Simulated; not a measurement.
Results of a calculation; reference values are marked as such.
Ionisation ladder of seaborgium, from Sg to Sg14+. Each ion is in the ground configuration listed by NIST, and IE = E(next ion) - E(this ion). Level of theory: scalar-relativistic Kohn-Sham, BLYP, spin-polarised, spherical densities, finite nucleus; open shells are filled with parallel spins first (spin-orbit coupling, left out, can overturn this in heavy ions); Fermi nuclear charge, rms radius 5.97 fm (estimated from 0.836 A^(1/3) + 0.57 fm) (a radial shooting solver on a logarithmic mesh with Libxc functionals).

species      configuration  IE, Delta-SCF (eV)  <r> HOMO (bohr)  IE, NIST (eV)       kind  error (eV)
Sg       [Rn] 5f14 6d4 7s2               8.077             2.33            7.8  semi-emp.      +0.277
Sg+      [Rn] 5f14 6d3 7s2              16.963             2.15           17.1  semi-emp.      -0.137
Sg2+     [Rn] 5f14 6d3 7s1              26.466             2.06           25.8  semi-emp.      +0.666
Sg3+         [Rn] 5f14 6d3              35.221             1.98           35.5  semi-emp.      -0.279
Sg4+         [Rn] 5f14 6d2              46.521             1.89           47.2  semi-emp.      -0.679
Sg5+         [Rn] 5f14 6d1              58.428             1.81           59.3  semi-emp.      -0.872
Sg6+             [Rn] 5f14              109.41            0.850            109     theory        +0.4
Sg7+             [Rn] 5f13              131.36            0.833            122     theory        +9.4
Sg8+             [Rn] 5f12              154.18            0.817            152     theory        +2.2
Sg9+             [Rn] 5f11              177.82             1.24            170     theory        +7.8
Sg10+            [Rn] 5f10              202.21             1.21            200     theory        +2.2
Sg11+             [Rn] 5f9              227.32             1.19            224     theory        +3.3
Sg12+             [Rn] 5f8              253.10             1.17            251     theory        +2.1
Sg13+             [Rn] 5f7              286.11             1.15            285     theory        +1.1
Sg14+             [Rn] 5f6              313.63             1.13            306     theory        +7.6

Reference values: NIST Atomic Spectra Database (exp. = measured, semi-emp. = semi-empirical, theory = theoretical value adopted there). The ionisation energy per charge of the ion left behind rises most, in proportion, at Sg6+ ([Rn] 5f14), from 9.738 to 15.630 eV. Against the entries that are not theoretical the mean signed error is +0.3 % and the largest +3.5 %. Open shells are spherical and high-spin; term and fine-structure splittings are not resolved. Spin-orbit splitting is averaged out at the scalar-relativistic level.

Run times: 16 timed runs behind this took 0.45 to 5.1 s of wall time each (median 0.56 s), on one thread (processor not recorded).
